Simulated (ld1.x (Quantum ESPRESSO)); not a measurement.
**gallium (Ga): ultrasoft pseudisation with PBE, non-relativistic reference atom.**

- Element: Ga (Z = 31)
- Generator: ld1.x (Quantum ESPRESSO) 7.5
- Type: ultrasoft
- Functional: PBE
- Relativity: non-relativistic
- Frozen core: [Ar] 3d10
- Valence charge: 3
- Reference configuration: 4s2 4p1
- Partial waves: 4s (bound): rcut 1.05, rcutus 1.45 bohr; 4s channel at -0.05 Ry: rcut 1.05, rcutus 1.45 bohr; 4p (bound): rcut 1.95, rcutus 2.25 bohr; 4p channel at 1.9 Ry: rcut 1.95, rcutus 2.25 bohr
- Local potential: all-electron potential smoothed inside 1.90 bohr (lloc = -2)
- Core correction: none
- Augmentation charge: PSQ, inside the norm-conserving radii

Does this generation succeed?

No. ld1.x (Quantum ESPRESSO) 7.5 stopped with "run_pseudo: Errors in PS-KS equation": the pseudo-atom solver did not find the valence states with the expected number of nodes, which is the usual sign of a ghost state. Before that it printed "Warning: n=1, l=0 expected 0 nodes, found 1".

Time and hardware: the run behind this lasted 0.55 s of wall time on one thread (processor not recorded).
